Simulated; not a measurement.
C2H8BN, SMILES `CBNC`. Charge 0, multiplicity 1.

Cartesian coordinates in Å:
```
C -1.336 -1.484 -0.057
B -0.471 -0.239 -0.463
N 0.484 0.301 0.390
C 1.337 1.436 0.133
H -1.121 -1.874 0.943
H -1.193 -2.300 -0.773
H -2.403 -1.240 -0.099
H -0.606 0.292 -1.534
H 0.623 -0.120 1.296
H 1.119 1.825 -0.861
H 1.171 2.240 0.858
H 2.396 1.163 0.168
```

(1) What are the harmonic wavenumbers in cm⁻¹ at PBE0-D4/def2-TZVP (finite differences of forces, unscaled)? (An estimate is asked.)

(2) Is this a minimum?

(3) Give the ideal-gas thermochemistry at 298.15 K and 1 bar (rigid rotor, harmonic oscillator; point group Cs, symmetry number 1).

(4) Rotational constants (cm⁻¹)?

## Answers

(1) The calculation gave: 134, 187, 202, 253, 456, 618, 772, 801, 964, 994, 1017, 1137, 1149, 1188, 1314, 1345, 1451, 1453, 1464, 1486, 1496, 1573, 2564, 3030, 3031, 3081, 3096, 3108, 3144, 3602.

(2) Yes, all 30 modes are real.

(3) Zero-point energy 275.8 kJ/mol; H(298) − E = 293.8 kJ/mol; entropy 307.1 J/(mol·K), of which translation 159.3, rotation 101.1, vibration 46.7; G(298) − E = 202.3 kJ/mol.

(4) 1.112, 0.121, 0.1137.

Wall-clock times of runs on this molecule (12 atoms): PBE0-D4/def2-TZVP relaxation, 22 s; PBE0-D4/def2-TZVP vibrational analysis, 3.1 min. They ran on 2 threads (processor not recorded). The program was a development build.
